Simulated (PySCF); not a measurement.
Geometries of 2 isomers of C2H7BN2, from PBE0-D3(BJ)/def2-SVP geometry optimisation, gas phase (PySCF). One conformer each, no zero-point energy, no frequencies.

**Question.** Which isomer lies lower at this level?
A.
```xyz
12
angstrom
C      1.484   -0.194    0.351
B      0.149    0.293   -0.399
N     -1.104   -0.615    0.142
C     -0.288    1.777   -0.047
N     -0.644    2.843    0.242
H      1.731   -1.247    0.129
H      1.437   -0.081    1.449
H      2.342    0.407    0.013
H      0.155    0.120   -1.611
H     -1.983   -0.339   -0.299
H     -1.219   -0.516    1.153
H     -0.940   -1.602   -0.062
```
B.
```xyz
12
angstrom
C      1.986    0.271   -0.069
C      0.824    0.619    0.495
B     -0.574   -0.010    0.124
N     -1.742    0.772    0.307
N     -0.634   -1.328   -0.391
H      2.941    0.740    0.198
H      2.036   -0.502   -0.846
H      0.856    1.420    1.248
H     -1.698    1.740    0.591
H     -2.674    0.462    0.075
H      0.175   -1.932   -0.396
H     -1.487   -1.788   -0.675
```

**Answer.** B. That is `C=CB(N)N`, 28.5 kcal/mol below the other.

```csv
SMILES,atoms numbered as above,E (Eh),relative (kcal/mol),relative (kJ/mol),dipole (D)
C=CB(N)N,[CH2:1]=[CH:2][B:3]([NH2:4])[NH2:5],-214.43956,0.0,0.0,1.45
C[B@@H-]([NH3+])C#N,[CH3:1][B@@H-:2]([NH3+:3])[C:4]#[N:5],-214.39413,28.5,119.3,7.20
```

Cost: of two timed runs behind this (PBE0-D3(BJ)/def2-SVP geometry optimisation; inputs of 12 atoms), the shorter took 9.3 s of wall time and the longer 28 s, on one thread (processor not recorded).
